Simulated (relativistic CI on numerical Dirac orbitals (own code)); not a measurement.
# Sensitivity of the levels of Rn41+ to α and to the nuclear radius

These numbers are calculated, not measured: Dirac-Coulomb-Breit CI, KLI orbitals optimised for each configuration, derivatives by finite differences, unscaled Slater integrals, QED left out (own radial code, finite nucleus).

Configurations in the expansion (outside the closed core [Ar] 3d10): 4s2 4p6 4d9, 4s2 4p6 4d8 4f, 4s2 4p5 4d10, 4s 4p6 4d10, 4s2 4p5 4d9 4f, 4s 4p6 4d9 4f, 4s2 4p6 4d8 5s, 4s2 4p4 4d10 4f. Levels of other configurations are missing.

With x = (α/α₀)² − 1 an excitation energy changes as ω = ω₀ + qx; K = 2q/ω₀ is the relative enhancement. Terms are leading LS components, so labels can repeat. The field-shift factor is F = δν/δ⟨r²⟩ for the transition from the lowest level.

Lowest level 4s2 4p6 4d9 2D_5/2.

```
                  Level  ω₀ (cm⁻¹)  q (cm⁻¹)        K  F (GHz/fm²)
     4s2 4p6 4d9 2D_3/2     307417    314900     2.05         15.9
   4s2 4p5 4d10 2P°_3/2    2007281    136400    0.136           47
 4s2 4p6 4d8 4f 4F°_5/2    2011501      9475  0.00942         51.7
 4s2 4p6 4d8 4f 4F°_7/2    2027340     18290    0.018         52.4
4s2 4p6 4d8 4f 2I°_13/2    2056342      5413  0.00526         52.5
 4s2 4p6 4d8 4f 2F°_5/2    2058878     20550     0.02         52.3
 4s2 4p6 4d8 4f 4G°_9/2    2060812     17780   0.0173           53
   4s2 4p5 4d10 2P°_3/2    2063395    203500    0.197           47
4s2 4p6 4d8 4f 4H°_11/2    2076735     13110   0.0126         52.8
 4s2 4p6 4d8 4f 2G°_7/2    2093096     21160   0.0202         51.9
 4s2 4p6 4d8 4f 2D°_3/2    2099542     19660   0.0187         52.9
4s2 4p6 4d8 4f 4I°_15/2    2117907     83680    0.079         57.9
 4s2 4p6 4d8 4f 2P°_1/2    2119257     88440   0.0835         57.4
```

At this charge energies of transitions that change n are usually good to better than 1 %, and those within a shell (Δn = 0) to a few per cent.
